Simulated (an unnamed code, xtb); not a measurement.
**Ranking isomers of CAuFOS**

4 gas-phase structures of CAuFOS, found in a search over its isomers (lower ones may exist). Each was relaxed with GFN2-xTB; where two conformers were screened, the lower at r2SCAN-D4/def2-SVP is listed:

A. a singlet given by its coordinates
B. `O=C(F)[S][Au]`, a singlet
C. `FC(=S)[O][Au]`, a singlet
D. a singlet given by its coordinates

A (Å):

```xyz
5

C     1.9740    2.5519   -1.2377
Au   -0.0282    3.2952    0.7971
F    -1.4201    3.1949    2.0735
O     1.4289    3.3350   -0.5565
S     2.7219    1.5721   -2.1496
```

Close contacts (Å): C1–O4 1.17, C1–S5 1.53, Au2–F3 1.89, Au2–O4 1.99.

D (Å):

```xyz
5

C    -2.6017    0.1950   -0.1661
Au    0.1674   -1.8178   -1.0171
F    -0.8950   -2.0486    0.6405
O    -3.1588    0.1693    0.8355
S    -1.9012    0.3053   -1.5418
```

Close contacts (Å): C1–O4 1.15, C1–S5 1.55, Au2–F3 1.98, Au2–S5 3.01.

**Question.** Estimate their order in r2SCAN-D4/def2-SVP energy at these geometries, lowest first.

**Answer.** Calculated order at r2SCAN-D4/def2-SVP: B (0.000), A (0.578), D (1.238), C (1.412) eV.

Energies above the lowest of each column, in eV; the last columns are at PBE0-D3(BJ)/def2-SVP geometries and were run for some of them only (a dash: not run or not comparable):

```tsv
structure	GFN2-xTB	r2SCAN-D4/def2-SVP	PBE0-D3(BJ)/def2-SVP	CCSD(T)/def2-SVP + ΔMP2/def2-TZVPP
B	0.000	0.000	0.000	0.000
A	0.188	0.578	0.810	0.428
D	0.723	1.238	–	–
C	1.062	1.412	–	–
```

Every level run on B puts it lowest or level with the lowest. Some further structures that were screened fall inside this span and aren't listed. Flexible structures stand in one conformer each, not always the lowest. Frequencies (PBE0-D3(BJ)/def2-SVP) were run for A, B alone. Large T1 diagnostics make some coupled-cluster values less sure. Atoms past krypton carry core potentials in the def2 sets, without spin–orbit terms. ΔMP2 is the change of the MP2 energy from the smaller to the larger basis.

Over these structures GFN2-xTB departs from r2SCAN-D4/def2-SVP by 0.157 eV on average once a common shift is removed. The r2SCAN-D4/def2-SVP energy: about 6.6 s on a shared host (unnamed code).

Hardware used for the timed runs behind this: one thread of AMD EPYC (Zen 3). The machines were shared with other jobs. The unnamed code was a development build.
